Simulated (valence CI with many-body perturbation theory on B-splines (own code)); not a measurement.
Bk76+ in three bases

Calculated by relativistic CI+MBPT: three valence electrons over a frozen Dirac-Fock core [Ar], a basis of 7 s, 7 p, 8 d, 6 f, 4 g, 1 h functions for each j, with the one-electron correlation potential Σ1 (screened to all orders), the two-electron term Σ2, the three-electron term Σ3, Breit, model QED; selected single and double excitations, second order for the rest, scaled by the run's own slope (own B-spline code, finite nucleus).

No measured spectrum was set against this ion. As an estimate, large intervals hold to a few tenths of a per cent, small ones and those within an open d or f shell to about a per cent. Only levels of the ground parity were solved; by the run's estimate the other parity begins above the list, which can be wrong where configurations are misplaced.

The reference run has the lowest level (3d3/2^3) J=3/2 and an ionisation energy of 10073.2 eV. Its largest variational space holds 3977 state functions.

Levels are named by their leading jj configuration (3d3/2^4 stands for four electrons in 3d with j = 3/2), which in mixed levels can hold well under half, so a name can repeat and another be missing. Letters in brackets count levels of one name in rising energy.

Changed runs:
A. basis 6 s, 6 p, 5 d, 5 f, 1 g
B. basis 5 s, 5 p, 4 d, 4 f

Excitation energies of the reference run in cm⁻¹, and shifts in cm⁻¹:

```csv
Level,Reference,A,B
(3d3/2^2 3d5/2) J=5/2 [a],2024730,-250,-462
(3d3/2^2 3d5/2) J=3/2,2092330,-163,-177
(3d3/2^2 3d5/2) J=9/2,2118560,+93,+293
(3d3/2^2 3d5/2) J=7/2,2135510,+43,+167
(3d3/2^2 3d5/2) J=1/2,2153450,-12,+144
(3d3/2^2 3d5/2) J=5/2 [b],2442440,+276,+697
Ionisation energy (eV),10073.2,-0.069,-0.11
```

Time and hardware: 3 timed runs behind this needed 12 to 14 s of wall time each, on one thread of Arm Neoverse V2. The hosts were shared with other jobs.
